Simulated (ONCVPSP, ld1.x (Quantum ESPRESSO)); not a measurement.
Hardness and transferability of assorted potentials

Generated with ld1.x 7.5 (TM, RRKJ, ultrasoft, PAW), atompaw 4.2 or ONCVPSP 4.0.1. The cutoff is in Ry: for ld1.x and atompaw files where the sum of valence levels is converged to 10 mRy in a Bessel basis, for ONCV files where the hardest occupied wave has 1 mHa per electron of residual kinetic energy. The error is the largest all-electron minus pseudo excitation energy over each file’s own test configurations (ionisations up to +4, promotions, holes and added fractions of an electron), all of which were solved. The labels leave out finer settings (local radius, basis sizes, second energies), which also bear on the numbers. Spin-polarised tests are not counted. The rows are a selection from randomly drawn settings: files with unsolved tests, undetermined cutoffs or missed reference levels are left out.

A true bound ghost makes a file unfit for plane-wave use even where its test errors are small: the radial tests pick states by their node count and pass the ghost by.

| element | potential | cutoff (Ry) | largest error (meV) | bound ghosts |
| --- | --- | --- | --- | --- |
| B | TM, PW91, scalar-relativistic, rc 1.15/2.90/2.60 (spd), local p, core correction yes, reference 2s1.5 2p1.5 | 18 | +322 | none |
| Mn | ONCV, PBE, fully relativistic, rc 2.05/2.20/1.10 (spd), local smoothed, core correction yes, reference 3d5 4s2, qcut 3.1/3.5/14, projectors 2/2/2 | 148 | -234 | s |
| Tc | ONCV, PBE, scalar-relativistic, rc 1.65/2.10/2.40 (spd), local smoothed, core correction yes, reference 4s2 4p6 4d5 5s1 5p1, qcut 7.1/6.5/6.8, projectors 2/2/1 | 38 | -4.8 | none |
| Sb | ONCV, PBE, scalar-relativistic, rc 1.70/1.80/1.05 (spd), local smoothed, core correction no, reference 4d10 5s1.5 5p3.5, qcut 3.6/5.2/10.1, projectors 3/2/2 | 93 | -266 | s, p |
| Au | TM, LDA (PZ), scalar-relativistic, rc 2.05/3.40/2.05 (spd), local smoothed, core correction yes, reference 5d9 6s2 6p0 | 45 | -335 | none |
| Am | ONCV, PW91, scalar-relativistic, rc 2.20/2.40/2.20 (spd), local d, core correction yes, reference 6s2 6p6 6d1 7s1 7p1, qcut 4.7/6.1/4.7, projectors 2/2/0 | 22 | -46 | none |

(1) Fill in the row for Fe: TM semilocal, LDA (PZ), scalar-relativistic, rc 1.75/1.35/1.85 (spd), local d, core correction yes, reference 3p6 3d6 4s2 4p0.

## Answers

(1) cutoff 80 Ry, largest error +63 meV, bound ghosts: none.

Time and hardware: 7 timed runs behind this took 3.6 to 7.1 s of wall time each (median 6.5 s), on one thread (processor not recorded).
